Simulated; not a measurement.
Results of a calculation; reference values are marked as such.
Dispersion coefficients C6 (hartree bohr^6) between ground-configuration atoms and ions, from the Casimir-Polder integral (3/pi) of alpha_A(iw) alpha_B(iw). Code: a radial shooting solver on a logarithmic mesh with Libxc functionals. Model: non-relativistic Kohn-Sham, LDA (Slater exchange, Perdew-Wang correlation), spin-unpolarised, spherical densities, point nucleus. Response by self-consistent Sternheimer equations with the Hartree and adiabatic LDA kernel. For heavy and open-shell atoms this level of theory can miss by tens of per cent.

\begin{tabular}{lrrrrrrrr}
C6 & Pd+ & Rh3+ & O+ & Ge & Al3+ & Sn+ & I3+ & Sn \\ \hline
Pd+ & 70.62 &  &  &  &  &  &  &  \\
Rh3+ & 38.05 & 21.55 &  &  &  &  &  &  \\
O+ & 19.29 & 10.66 & 5.350 &  &  &  &  &  \\
Ge & 153.4 & 74.01 & 39.29 & 418.1 &  &  &  &  \\
Al3+ & 3.379 & 2.099 & 0.9778 & 5.478 & 0.2659 &  &  &  \\
Sn+ & 119.3 & 60.14 & 31.35 & 298.2 & 4.814 & 219.9 &  &  \\
I3+ & 65.48 & 35.01 & 17.82 & 143.8 & 3.074 & 111.5 & 60.88 &  \\
Sn & 198.5 & 95.97 & 50.84 & 542.0 & 7.191 & 385.9 & 185.9 & 703.0 \\
\end{tabular}

Static polarisabilities (bohr^3): Pd+ ([Kr] 4d9) 11.62, Rh3+ ([Kr] 4d6) 4.704, O+ ([He] 2s2 2p3) 2.627, Ge ([Ar] 3d10 4s2 4p2) 47.82, Al3+ ([Ne]) 0.2834, Sn+ ([Kr] 4d10 5s2 5p1) 28.24, I3+ ([Kr] 4d10 5s2 5p2) 10.72, Sn ([Kr] 4d10 5s2 5p2) 63.45. The combination rule 2 Ca Cb / ((alpha_b/alpha_a) Ca + (alpha_a/alpha_b) Cb) gives 2.006 for Al3+-Rh3+, against 2.099 from the integral.

Time and hardware: 8 timed runs behind this took 0.13 to 0.61 s of wall time each (median 0.46 s), on one thread (processor not recorded).
